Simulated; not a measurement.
Reactions of ClH₄N₂STa (`[NH2][Ta]([NH2])(=[S])[Cl]`).

Calculated with an electronic-structure code (gas phase, PBE0-D4/def2-TZVP geometries, no zero-point term in ΔE). CCSD(T)/CBS adds triple-zeta CCSD(T) − MP2 to the extrapolated MP2 energy (def2 sets, frozen cores). This one scheme is used for every species. DFT in def2-TZVPP. def2 core potentials past Kr. For Ta outer-core shells are correlated without core-valence functions, which leaves a few kJ/mol of doubt a bond. Each species was taken in one conformer, which may not be the lowest.

| reaction | CCSD(T)/CBS(def2) (kJ/mol) |
| --- | --- |
| `[NH2][Ta]([NH2])(=[S])[Cl]` + H₂O → `[NH2][Ta]([NH2])([OH])=[S]` + HCl | 36 |
| `[NH2][Ta]([NH2])(=[S])[Cl]` + HCl → `[NH2][Ta](=[S])([Cl])[Cl]` + NH₃ | -70 |
| `[NH2][Ta]([NH2])(=[S])[Cl]` + CH₄ → `[CH3][Ta]([NH2])(=[S])[Cl]` + NH₃ | 105 |
| `[NH2][Ta]([NH2])(=[S])[Cl]` + H₂O → `[NH2][Ta]([OH])(=[S])[Cl]` + NH₃ | -45 |
| `[NH2][Ta]([NH2])(=[S])[Cl]` + H–F → `[NH2][Ta]([NH2])([F])=[S]` + HCl | ? |

**Question.** Fill in the missing values. (Estimate.)

**Answer.** The program gave: `[NH2][Ta]([NH2])(=[S])[Cl]` + H–F → `[NH2][Ta]([NH2])([F])=[S]` + HCl: +2.3 kJ/mol.

Largest T1 diagnostic: 0.020, for `[NH2][Ta]([NH2])([F])=[S]`.

Wall-clock times of runs on species here: PBE0-D4/def2-TZVP vibrational analysis (11 runs), 0.8 s to 3.3 min each. They ran on 2 to 4 threads of AMD EPYC 7R13 or Arm Neoverse V2 (where recorded), plus one NVIDIA H100 GPU for 2 of the runs. Some shared hosts and GPUs; development build.
